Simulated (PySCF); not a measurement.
1-methylpyrrole (C5H7N), SMILES Cn1cccc1.

Geometry: PBE-D3(BJ)/def2-SVP.

Two levels are set side by side: TDA-PBE/def2-SVPD (PySCF) and TDA-ωB97X/def2-SVPD (PySCF). Vertical, same geometry. The lowest singlet is HOMO→LUMO+1 100 % with PBE and HOMO→LUMO 74 %, HOMO→LUMO+2 15 % with the other functional; states are paired by order. Differences are taken from unrounded values.

| quantity | TDA-PBE |
|---|---|
| lowest singlet excitation (eV) | 5.10 |
| lowest triplet excitation (TDA) (eV) | 4.21 |
| first bright state (f over 0.05) (eV) | 6.17 |
| its oscillator strength | 0.12 |

These are the TDA-PBE values. What does TDA-ωB97X give? (The exact figures need the calculation; the answer reports its results.)


| quantity | TDA-ωB97X | TDA-PBE minus TDA-ωB97X |
|---|---|---|
| lowest singlet excitation (eV) | 6.52 | -1.42 |
| lowest triplet excitation (TDA) (eV) | 4.28 | -0.07 |
| first bright state (f over 0.05) (eV) | 6.59 | -0.42 |
| its oscillator strength | 0.17 | -0.04 |

Functionals without exact exchange tend to place singlet excitations lower, as here. Differences between two approximate levels are no errors against the true value.

Rough cost on one machine, each run with all the roots and properties that it gave: TDA-ωB97X against TDA-PBE about 4 times.
